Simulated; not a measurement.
Series: H-ended Si nanodots. Gas-phase values, no solvent. Each species was relaxed from one start; no search for lower structures was made at this level. Strings in code marks are SMILES.

Computed with CAM-B3LYP-D3(BJ)/def2-SVP // PBE-D3(BJ)/def2-SVP run with an electronic-structure code. All candidates: neutral, multiplicity 1.

The LUMO comes out as -0.33 eV and the HOMO is -8.18 eV. The HOMO–LUMO gap is 7.85 eV.

Q: Name which member has these values.
(A) Si26H32 nanodot
(B) Si14H20 nanodot `[SiH2]1[SiH]2[SiH2][SiH]3[SiH]4[SiH2][SiH]5[SiH2][SiH]([SiH]14)[SiH]([SiH2]2)[SiH]3[SiH2]5`
(C) Si17H36 nanodot
(D) Si10H16 nanodot `[SiH2]1[SiH]2[SiH2][SiH]3[SiH2][SiH]1[SiH2][SiH]([SiH2]2)[SiH2]3`

A: A, Si26H32 nanodot. The others give Si14H20 nanodot `[SiH2]1[SiH]2[SiH2][SiH]3[SiH]4[SiH2][SiH]5[SiH2][SiH]([SiH]14)[SiH]([SiH2]2)[SiH]3[SiH2]5`: -0.07 eV, -8.43 eV, 8.36 eV; Si17H36 nanodot: -0.26 eV, -8.55 eV, 8.29 eV; Si10H16 nanodot `[SiH2]1[SiH]2[SiH2][SiH]3[SiH2][SiH]1[SiH2][SiH]([SiH2]2)[SiH2]3`: 0.03 eV, -9.02 eV, 9.04 eV
